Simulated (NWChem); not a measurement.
Species: BH2SClF2; SMILES of its parts FB(F)Cl.S

```xyz
7

B      0.5438     0.6696    -0.0026
F      1.2272     0.5398    -1.1185
F      1.1491     0.4473     1.1473
Cl    -1.0286     1.4522    -0.0187
S     -0.4045    -2.0238    -0.0892
H      0.7545    -2.5713     0.3350
H     -0.9033    -1.9671     1.1637
```
Atoms are numbered in this order, from 1.

Results from NWChem. Pople sets run with spherical d functions. The geometry was optimised at PBE0/def2-SVP.

For level PBE/6-311G**:

| Property | Value |
|---|---|
| highest occupied level (eV) | -6.92 |
| orbital gap (eV) | 6.03 |
| dipole (D) | 2.00 |

**Question.** Estimate the same quantities for level PBE/STO-3G.

**Answer.** 
- highest occupied level (eV) = -3.32
- orbital gap (eV) = 6.29
- dipole (D) = 3.08
